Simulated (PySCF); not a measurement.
**Ionisation energy of Fr⁸¹⁺ by level of theory**

Fr⁸¹⁺ [He] 2s2 2p2 [2p1/2^2, M_J = 0] → Fr⁸²⁺ [He] 2s2 2p1 [2p1/2^1, M_J = 1/2], as a difference of total energies. Computed with PySCF 2.14 in an even-tempered Gaussian basis (16 s from 76 bohr⁻², ratio 2.4; 13 p from 99 bohr⁻², ratio 2.4; 5 d from 320 bohr⁻², ratio 2.6; 4 f from 480 bohr⁻², ratio 2.6), with the two-component X2C-1e Hamiltonian. Correlated levels: nothing frozen; the 22 highest virtual spinors dropped. "Screened" scales the spin-orbit matrix elements by Boettger's factors to mimic the two-electron term; Breit and QED terms are absent.

```csv
method,ionisation energy (eV)
GHF (spin-free),24911.6
GMP2 (spin-free),24912.1
GHF (screened spin-orbit),27115.9
GMP2 (screened spin-orbit),27118.0
```

Question: How much does correlation contribute at GMP2 (screened spin-orbit)?

Answer: 27118.0 − (27115.9) = 2.1 eV, measured against GHF (screened spin-orbit).

For this ion Breit and QED terms and the two-electron picture change, all absent here, outweigh the correlation shift from GHF to GMP2.

The spin-free rows relax to the high-spin LS determinant and lack the spin-orbit shift.

The labels give the starting determinants; with spin-orbit coupling the two ends relaxed to ⟨J²⟩ = 0.00, ⟨L²⟩ = 1.33, ⟨S²⟩ = 1.33 and ⟨J²⟩ = 0.75, ⟨L²⟩ = 2.00, ⟨S²⟩ = 0.75.

For comparison: 27060 ± 160 eV (theoretical estimate listed by NIST; NIST Atomic Spectra Database, ionization energies).
